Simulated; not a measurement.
Ionisation of neutral protactinium, [Rn] 5f2 6d1 7s2, to [Rn] 5f2 7s2 as the strength of local exchange is varied. Calculated with a radial shooting solver on a logarithmic mesh with Libxc functionals: scalar-relativistic Kohn-Sham, Slater X-alpha exchange (alpha = 2/3 is LDA exchange), no correlation, spin-polarised, spherical densities, finite nucleus; open shells are filled with parallel spins first (spin-orbit coupling, left out, can overturn this in heavy ions); Fermi nuclear charge, rms radius 5.6995 fm.

alpha,E(Pa) (hartree),exchange (hartree),IE (eV),-e of the level emptied (eV),<r> of it (bohr)
0.577,-27107.9259,-379.3726,4.220,1.477 (6d),3.502
0.667,-27167.6259,-439.5341,4.883,2.015 (6d),3.334
0.7,-27189.5495,-461.6589,5.139,2.230 (6d),3.279
0.733,-27211.4912,-483.8190,5.403,2.453 (6d),3.226
1.013,-27398.3854,-673.2599,7.888,4.651 (6d),2.870

NIST Atomic Spectra Database: 5.9 +/- 0.12 eV (semi-empirical). The Delta-SCF value meets it near alpha = 0.79. Open shells are spherical and high-spin; term and fine-structure splittings are not resolved. Spin-orbit splitting is averaged out at the scalar-relativistic level.

Time and hardware: 10 timed runs behind this took 0.34 to 0.46 s of wall time each (median 0.36 s), on one thread (processor not recorded).
